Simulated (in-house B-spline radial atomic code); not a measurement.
Ionisation energies along the 37-electron series, configuration 1s2 2s2 2p6 3s2 3p6 3d10 4s2 4p6 4d3/2(1), as differences of self-consistent energies. Dirac energy differences include first-order Breit, QED and recoil terms. NIST's values go from ground level to ground level; the uncertainty of those that are theory runs from under 0.1 % in few-electron ions to several per cent in heavy many-electron ones. Computed with an all-electron radial atomic-structure program (B-spline basis): Dirac-Hartree-Fock, jj configuration that fills j = l - 1/2 first, finite nuclei.

```json
{"ion": "Pu57+", "configuration after": "[Ar] 3d10 4s2 4p6", "ionisation energy (eV)": "3526.2", "IE/(q+1)² (eV)": "1.0482", "-ε less Coulomb ΔSCF (eV)": "0.91331", "Breit and QED recoil part (eV)": "-2.9999", "tabulated value (eV)": "3527", "tabulated kind": "tabulated theory", "computed minus tabulated (eV)": "-1"}
{"ion": "Am58+", "configuration after": "[Ar] 3d10 4s2 4p6", "ionisation energy (eV)": "3641.2", "IE/(q+1)² (eV)": "1.046", "-ε less Coulomb ΔSCF (eV)": "0.91727", "Breit and QED recoil part (eV)": "-3.1475", "tabulated value (eV)": "3641", "tabulated kind": "tabulated theory", "computed minus tabulated (eV)": "0"}
{"ion": "Cm59+", "configuration after": "[Ar] 3d10 4s2 4p6", "ionisation energy (eV)": "3758.1", "IE/(q+1)² (eV)": "1.0439", "-ε less Coulomb ΔSCF (eV)": "0.9212", "Breit and QED recoil part (eV)": "-3.2999", "tabulated value (eV)": "3758", "tabulated kind": "tabulated theory", "computed minus tabulated (eV)": "0"}
{"ion": "Bk60+", "configuration after": "[Ar] 3d10 4s2 4p6", "ionisation energy (eV)": "3876.9", "IE/(q+1)² (eV)": "1.0419", "-ε less Coulomb ΔSCF (eV)": "0.92511", "Breit and QED recoil part (eV)": "-3.4572", "tabulated value (eV)": "3877", "tabulated kind": "tabulated theory", "computed minus tabulated (eV)": "0"}
{"ion": "Cf61+", "configuration after": "[Ar] 3d10 4s2 4p6", "ionisation energy (eV)": "3997.6", "IE/(q+1)² (eV)": "1.04", "-ε less Coulomb ΔSCF (eV)": "0.92901", "Breit and QED recoil part (eV)": "-3.6194", "tabulated value (eV)": "3998", "tabulated kind": "tabulated theory", "computed minus tabulated (eV)": "0"}
{"ion": "Es62+", "configuration after": "[Ar] 3d10 4s2 4p6", "ionisation energy (eV)": "4120.3", "IE/(q+1)² (eV)": "1.0381", "-ε less Coulomb ΔSCF (eV)": "0.93289", "Breit and QED recoil part (eV)": "-3.7867", "tabulated value (eV)": "4120", "tabulated kind": "tabulated theory", "computed minus tabulated (eV)": "0"}
{"ion": "Fm63+", "configuration after": "[Ar] 3d10 4s2 4p6", "ionisation energy (eV)": "4244.8", "IE/(q+1)² (eV)": "1.0363", "-ε less Coulomb ΔSCF (eV)": "0.93676", "Breit and QED recoil part (eV)": "-3.9592", "tabulated value (eV)": "4245", "tabulated kind": "tabulated theory", "computed minus tabulated (eV)": "0"}
{"ion": "Md64+", "configuration after": "[Ar] 3d10 4s2 4p6", "ionisation energy (eV)": "4371.3", "IE/(q+1)² (eV)": "1.0346", "-ε less Coulomb ΔSCF (eV)": "0.94061", "Breit and QED recoil part (eV)": "-4.1369", "tabulated value (eV)": "4371", "tabulated kind": "tabulated theory", "computed minus tabulated (eV)": "0"}
```

Run times: 16 timed runs behind this needed 0.33 to 1 s of wall time each (median 0.52 s), on one thread (processor not recorded).
